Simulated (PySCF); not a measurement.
Predicted microwave data (PBE0/pcSseg-1 in PySCF (dipole) on a GFN2-xTB geometry, gas phase) for one isomer of C3H12N2Si3:

```
Rotational constants : A = 1132, B = 887.6, C = 645.0 MHz
Dipole components    : |μa| = 2.85 D, |μb| = 1.08 D, |μc| = 2.26 D
Inertial defect      : -232.39 u·Å²
κ                    : 0.00
```

**Question.** Which structure is it? (One computed conformer of each.)
A. `[CH3:1][Si@:2]([C:3]#[N:4])([CH2:5][SiH3:6])[NH:7][SiH3:8]` with C1–Si2–C5–Si6 -63°, C1–Si2–N7–Si8 179°
B. `[H]/[N:1]=[CH:2]\[C@H:3]1[CH2:4][SiH2:5][NH:6][SiH2:7][SiH2:8]1` with N1–C2–C3–C4 145°, C2–C3–C4–Si5 -168°, C3–C4–Si5–N6 -58°, C4–Si5–N6–Si7 30°, Si5–N6–Si7–Si8 -18°
C. `[CH3:1][CH2:2][Si@H:3]([C:4]#[N:5])[N:6]([SiH3:7])[SiH3:8]` with C1–C2–Si3–C4 -57°, C2–Si3–N6–Si7 -15°

**Answer.** A. It is C[Si@](C#N)(C[SiH3])N[SiH3], an asymmetric top, point group C1. The candidates at the same level (rigid rotor, commonest isotopes):

```tsv
SMILES	A (MHz)	B (MHz)	C (MHz)	μa (D)	μb (D)	μc (D)	Δ (u·Å²)	point group	rotor
CC[Si@H](C#N)N([SiH3])[SiH3]	1423	901.9	604.8	1.12	3.46	1.11	-79.96	C1	asymmetric top
[H]/N=C\[C@H]1C[SiH2]N[SiH2][SiH2]1	1750	866.8	618.8	2.80	0.37	0.26	-55.13	C1	asymmetric top
C[Si@](C#N)(C[SiH3])N[SiH3]	1132	887.6	645.0	2.85	1.08	2.26	-232.39	C1	asymmetric top
```

`CC[Si@H](C#N)N([SiH3])[SiH3]` has A 26 % too high; `[H]/N=C\[C@H]1C[SiH2]N[SiH2][SiH2]1` has A 55 % too high. No structure here is proved a minimum.

Cost: 3 timed runs behind this (PBE0/pcSseg-1 NMR shielding; inputs of 20 atoms) took 69 s to 2.2 min of wall time each, on one thread of Intel Xeon at 2.5 GHz or Intel Xeon at 2.7 GHz. The hosts were shared, so the times are rough.
